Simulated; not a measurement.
At-, configuration [Rn]. All-electron calculation, scalar-relativistic Kohn-Sham, LDA (Slater exchange, Perdew-Wang correlation), spin-unpolarised, spherical densities, finite nucleus; Fermi nuclear charge, rms radius 5.5391 fm; Watson sphere of charge +1.36 and radius 5.28 bohr. Program: a radial shooting solver on a logarithmic mesh with Libxc functionals.

Radial electron density D(r) = 4 pi r^2 rho(r):

r (bohr)   D(r) (e/bohr)
0.0005886          6.841
0.0006852          8.555
0.0008041          10.79
0.0009361          13.40
0.00109            16.58
0.001269           20.42
0.001489           25.28
0.001733           30.78
0.002018           37.21
0.002349           44.61
0.002757           53.46
0.003209           62.76
0.003736           72.76
0.004349           83.12
0.005104           93.88
0.005942           103.3
0.006917           111.3
0.008053           116.9
0.00945            119.8
0.011              119.3
0.01281            116.1
0.01491            111.5
0.0175             107.2
0.02037            106.2
0.02371            110.6
0.02761            120.9
0.0324             136.7
0.03771            151.9
0.0439             161.7
0.05111            161.5
0.05998            150.8
0.06983            136.6
0.08129            128.3
0.09463            131.9
0.1111             145.3
0.1293             153.9
0.1505             146.4
0.1752             123.0
0.2056             97.57
0.2394             89.23
0.2787             97.07
0.3244             105.5
0.3807             98.54
0.4432             76.84
0.5159             53.08
0.6006             37.83
0.7049             31.44
0.8206             28.40
0.9553             23.83
1.112              17.74
1.305              11.93
1.519              8.232
1.769              6.100
2.059              4.771
2.416              3.638
2.813              2.641
3.275              1.764
3.812              1.074
4.474             0.5696
5.208             0.2720
6.063             0.1069
7.059            0.03312
8.283           0.007217
9.643           0.001245

D(r) has 4 maxima, at r = 0.00999, 0.0472, 0.131, 0.332 bohr, and minima at 0.0196, 0.0839, 0.237 bohr, inside which lie 1.87, 10.94, 30.15 electrons.

The calculation behind this took 0.29 s (wall time) on one thread (processor not recorded).
